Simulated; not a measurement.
Someone proposes this structure and relaxes it. C2H9ClSi2 (intended: SMILES C[SiH2][Si@@H](C)Cl), flat 2D drawing with 0.05 A of noise.

```xyz
14

C      2.5550    -0.4222    -0.0255
Si     0.6677     0.3335    -0.0601
Si    -1.2123     1.1496     0.0390
C     -1.9998    -0.8408    -0.0049
Cl    -3.1333     1.6811     0.0214
H      2.0460    -1.3905     0.0615
H      2.8407     0.6164    -0.1094
H      3.5644    -0.7311     0.0605
H      0.3165    -1.0860     0.0753
H      1.1577     1.7671    -0.0078
H     -0.5842     2.4786     0.0023
H     -2.9405    -0.4227     0.0058
H     -0.9535    -1.3464    -0.0063
H     -2.3244    -1.7866    -0.0518
```
Charge 0, spin multiplicity 1.

Q: Describe the outcome of relaxing it with PBE0/def2-TZVP, restricted.

A: After 33 energy evaluations the energy has fallen by 300.4 kcal/mol and the intended bonds are there. The end point (C1): minimum.

Final geometry:
Bond lengths (Å): C1–Si2 1.876, C1–H6 1.092, C1–H7 1.092, C1–H8 1.092, Si2–Si3 2.345, Si2–H9 1.493, Si2–H10 1.490, Si3–C4 1.867, Si3–Cl5 2.080, Si3–H11 1.488, C4–H12 1.092, C4–H13 1.092, C4–H14 1.094; angles (°): Si2–C1–H6 111.1, Si2–C1–H7 110.6, Si2–C1–H8 110.5, H6–C1–H7 108.1, H6–C1–H8 108.2, H7–C1–H8 108.3, C1–Si2–Si3 111.6, C1–Si2–H9 110.4, C1–Si2–H10 110.5, Si3–Si2–H9 108.4, Si3–Si2–H10 108.3, H9–Si2–H10 107.5, Si2–Si3–C4 114.0, Si2–Si3–Cl5 107.1, Si2–Si3–H11 111.2, C4–Si3–Cl5 108.3, C4–Si3–H11 109.7, Cl5–Si3–H11 106.2, Si3–C4–H12 110.5, Si3–C4–H13 111.2, Si3–C4–H14 110.0, H12–C4–H13 108.3, H12–C4–H14 108.4, H13–C4–H14 108.4.

Another start of this set ends 0.19 kcal/mol lower at this level (same bonds; that end against this one: another conformation, C–Si–Si–C torsions 174° against 64°; C1). Bonds are judged by distance (1.2 times the sum of covalent radii, 1.32 for bridging hydrogen, 1.5 where pieces are held stiffly; atoms across a flat four-ring of two O, N, S or halogen bridges, and doubly bridged s-block atoms, are not joined).

The first relaxation and Hessian took very roughly 24 core-minutes.
